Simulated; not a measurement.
Results of a calculation; reference values are marked as such.
Task: The table gives one normalised radial function P(r) = r R(r) (large component) of No6+ in [Rn] 5f(5/2: 6, 7/2: 3) 7p(1/2: 1, 3/2: 0) (r in bohr). Level of theory: Dirac Kohn-Sham, PBE, spin-unpolarised, spherical densities, finite nucleus; Fermi nuclear charge, rms radius 5.9 fm (estimated from 0.836 A^(1/3) + 0.57 fm) (a radial shooting solver on a logarithmic mesh with Libxc functionals).

| r | P |
|---|---|
| 0.001995 | 0.0037 |
| 0.002703 | 0.0063 |
| 0.003693 | 0.0107 |
| 0.005045 | 0.0177 |
| 0.006892 | 0.0286 |
| 0.009416 | 0.0445 |
| 0.01276 | 0.0647 |
| 0.01743 | 0.0878 |
| 0.02382 | 0.1049 |
| 0.03254 | 0.1005 |
| 0.04445 | 0.0555 |
| 0.06024 | -0.0309 |
| 0.0823 | -0.1239 |
| 0.1124 | -0.1316 |
| 0.1536 | 0.0057 |
| 0.2082 | 0.1757 |
| 0.2844 | 0.1461 |
| 0.3885 | -0.1297 |
| 0.5308 | -0.2815 |
| 0.7252 | -0.0017 |
| 0.9828 | 0.3853 |
| 1.343 | 0.3303 |
| 1.834 | -0.2379 |
| 2.506 | -0.7114 |
| 3.423 | -0.6023 |
| 4.64 | -0.2287 |
| 6.339 | -0.0325 |
| 8.66 | -0.0014 |

Which n and l does it have? It may be an empty orbital.

Result: n = 7, l = 1: the number of nodes gives n - l - 1 = 5, the rise at small r points to l (this Dirac orbital starts outside the nucleus as r^gamma with gamma = sqrt((l + 1)^2 - (Z/c)^2) = 1.86; the j = 3/2 orbital of l + 1 starts with the same power, but with a smaller coefficient, and then steepens), and the extent must fit the shell. The curve is that of 7p3/2; the two j differ most near the nucleus, where j = l - 1/2 has the larger amplitude, and in heavy atoms j = l - 1/2 is also the more compact. 7p3/2 (empty): eigenvalue -45.865 eV, 5 radial nodes at r = 0.0547, 0.152, 0.341, 0.726, 1.64 bohr, <r> = 2.84 bohr, 90 % of the charge inside 3.93 bohr.

The calculation behind this needed 0.27 s (wall time) on one thread (processor not recorded).
